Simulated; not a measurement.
`CO[SiH2]BO` + `C=CSC[SiH3]` → `CO[SiH2]C[SiH3]` + `C=CSBO`  (redistribution)

Calculated with an electronic-structure code (gas phase, PBE0-D4/def2-TZVP geometries, no zero-point term in ΔE). CBS: MP2 limit from def2 TZ/QZ plus the TZ coupled-cluster correction, frozen cores. DFT in def2-TZVPP. Each species was taken in one conformer, which may not be the lowest.

Q: Is it downhill or uphill in electronic energy at CCSD(T)/CBS, and by how much? (Best estimate.)

A: the program gave: Downhill: ΔE = -148.3 kJ/mol.

Q: What do these levels give: r2SCAN-D4, ωB97X-V, B2PLYP, HF/def2-TZVPP, MP2/def2-TZVPP, SCS-MP2/def2-TZVPP, CCSD/def2-TZVPP, CCSD(T)/def2-TZVPP, HF/def2-QZVPP, MP2/def2-QZVPP, SCS-MP2/def2-QZVPP, CCSD/CBS(def2)? (Estimate.)

A: The calculation gave: r2SCAN-D4 -151.1, ωB97X-V -144.8, B2PLYP -149.9, HF/def2-TZVPP -157.2, MP2/def2-TZVPP -156.0, SCS-MP2/def2-TZVPP -151.2, CCSD/def2-TZVPP -150.4, CCSD(T)/def2-TZVPP -149.3, HF/def2-QZVPP -157.3, MP2/def2-QZVPP -155.5, SCS-MP2/def2-QZVPP -150.9, CCSD/CBS(def2) -149.4 kJ/mol.

Largest T1 diagnostic among the species: 0.014.

From PBE to PBE0 (25 % exact exchange), in def2-TZVPP and without D4, ΔE moves by −6.8 kJ/mol.

Wall-clock times of runs on species here: CCSD(T)/def2-TZVPP single point (4 runs), 4.4 s to 3.2 min each. They ran on 2 to 4 threads of various AMD EPYC, Arm Neoverse and Intel Xeon processors, plus one NVIDIA H100 GPU for one of the runs. Shared hosts and GPUs; development build.
